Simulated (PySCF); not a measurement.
Compound: C6H8FNSi.
Numbering: `[CH2:1]=[CH:2][SiH2:3][n:4]1[cH:5][cH:6][c:7]([F:8])[cH:9]1` (hydrogens: H10, H11 on C1; H12 on C2; H13, H14 on Si3; H15 on C5; H16 on C6; H17 on C9)

Level of theory: PBE0-D3(BJ)/def2-SVP geometry optimisation, gas phase (PySCF).

Some entries are withheld. Bonds in one row agree within 0.01 Å.

| coordinate | value |
| --- | --- |
| C1=C2 | 1.338 Å |
| C2–Si3 | 1.862 Å |
| Si3–N4 | ? |
| N4–C5 | 1.377 Å |
| C5–C6 | 1.376 Å |
| C6–C7 | ? |
| C7–F8 | ? |
| C7–C9 | 1.373 Å |
| N4–C9 | ? |
| C1–H10 | 1.096 Å |
| C1–H11 | 1.096 Å |
| C2–H12 | 1.098 Å |
| Si3–H13, Si3–H14 | 1.491 Å |
| C5–H15 | 1.088 Å |
| C6–H16 | 1.087 Å |
| C9–H17 | 1.087 Å |
| C1–C2–Si3 | 122.7° |
| C2–Si3–N4 | 109.4° |
| Si3–N4–C5 | ? |
| Si3–N4–C9 | 125.5° |
| C5–N4–C9 | ? |
| N4–C5–C6 | 109.5° |
| C5–C6–C7 | 105.7° |
| C6–C7–F8 | ? |
| C6–C7–C9 | 109.1° |
| F8–C7–C9 | 125.6° |
| N4–C9–C7 | 107.2° |

Question: Estimate the withheld lengths and angles.

Answer: 
- Si3–N4 = 1.775 Å, drawn single (SiH2 silicon to pyrrole-type nitrogen); 0.04 Å below the sum of covalent radii, 1.82 Å.
- C6–C7 = 1.418 Å, aromatic (aromatic CH carbon to aromatic C–F carbon); 0.04 Å below the sum of covalent radii, 1.46 Å.
- C7–F8 = 1.327 Å, drawn single (aromatic C–F carbon to aryl fluorine); 0.03 Å above the sum of covalent radii, 1.30 Å.
- N4–C9 = 1.384 Å, aromatic (pyrrole-type nitrogen to aromatic CH next to a ring nitrogen); 0.06 Å below the sum of covalent radii, 1.44 Å.
- Si3–N4–C5 = 125.9°, at the pyrrole-type nitrogen; the outer atoms are 2.813 Å apart.
- C5–N4–C9 = 108.4°, at the pyrrole-type nitrogen, inside a 5-membered ring; the outer atoms are 2.240 Å apart.
- C6–C7–F8 = 125.3°, at the aromatic C–F carbon; the outer atoms are 2.438 Å apart.

Radii are Cordero's, carbon taken as 0.76, 0.73 or 0.69 Å for four, three, and two or fewer neighbours.

No PBE0-D3(BJ)/def2-SVP frequencies stand behind this structure, so it isn't proved a minimum. One conformer, not necessarily the lowest (C1–C2–Si3–N4 -4°, C2–Si3–N4–C5 102°).

Cost: the PBE0-D3(BJ)/def2-SVP geometry optimisation behind this (17 atoms in its input) took 98 s of wall time on one thread of Arm Neoverse V2, with a peak memory of 0.71 GiB. The host was shared with other jobs, which can slow a run.
